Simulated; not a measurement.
The numbers below are computed, except where a source is named.
All-electron atom: the indium ion In4+ in [Kr] 4d9.

Code: a radial shooting solver on a logarithmic mesh with Libxc functionals. Model: Dirac Kohn-Sham, exchange-only PBE, spin-unpolarised, spherical densities, finite nucleus; open shells are shared between the two j in proportion to 2j + 1; Fermi nuclear charge, rms radius 4.6156 fm.

Energy parts (hartree):
| part | energy |
|---|---|
| total | -5876.59426 |
| kinetic | 6177.16354 |
| electron-nucleus | -14185.41074 |
| Hartree | 2287.63229 |
| exchange | -155.97935 |

Orbitals (lengths in bohr, moments of r in powers of bohr; r(90%) holds 90 % of the orbital's charge):
| orbital | occ. | eigenvalue (hartree) | r(90%) | <r^4> | <r> |
|---|---|---|---|---|---|
| 1s1/2 | 2 | -1021.073 | 0.0534 | 3.718e-06 | 0.02971 |
| 2s1/2 | 2 | -154.3460 | 0.198 | 0.0006501 | 0.1281 |
| 2p1/2 | 2 | -144.0641 | 0.178 | 0.0004204 | 0.1084 |
| 2p3/2 | 4 | -136.3131 | 0.185 | 0.0004909 | 0.1137 |
| 3s1/2 | 2 | -30.70369 | 0.513 | 0.02952 | 0.3484 |
| 3p1/2 | 2 | -26.55436 | 0.511 | 0.02883 | 0.3394 |
| 3p3/2 | 4 | -25.15405 | 0.527 | 0.03257 | 0.3505 |
| 3d3/2 | 4 | -17.81430 | 0.509 | 0.02833 | 0.3222 |
| 3d5/2 | 6 | -17.52729 | 0.514 | 0.02945 | 0.3257 |
| 4s1/2 | 2 | -6.11089 | 1.22 | 0.9634 | 0.8435 |
| 4p1/2 | 2 | -4.74728 | 1.31 | 1.278 | 0.8929 |
| 4p3/2 | 4 | -4.49781 | 1.35 | 1.452 | 0.9217 |
| 4d3/2 | 3.6 | -2.36276 | 1.70 | 3.614 | 1.106 |
| 4d5/2 | 5.4 | -2.32799 | 1.72 | 3.777 | 1.119 |
| 5s1/2 | 0 | -1.64390 | 3.00 | 34.72 | 2.101 |
| 5p1/2 | 0 | -1.32019 | 3.38 | 55.96 | 2.362 |
| 5p3/2 | 0 | -1.28593 | 3.46 | 61.34 | 2.420 |

The highest occupied level is 4d5/2 at -63.348 eV. The electron density at the nucleus is 1.747e+05 e/bohr^3. Summed over all electrons, <r^2> = 22.93 bohr^2, which gives a Langevin (diamagnetic) susceptibility term of -18.2 x 10^-6 cm^3/mol. The density falls to 0.001 e/bohr^3 at r = 2.83 bohr. For comparison, the ionisation energy in NIST's Atomic Spectra Database is 69 eV (semi-empirical). In exact Kohn-Sham theory the highest level is minus the ionisation energy, but local and semilocal functionals leave it too shallow, through self-interaction and a potential that decays too fast; potentials with the right tail come closer.

Beside tabulated values, note that spin-unpolarised runs miss the spin-polarisation part of the exchange energy of open shells.

The calculation behind this took 0.16 s (wall time) on one thread (processor not recorded).
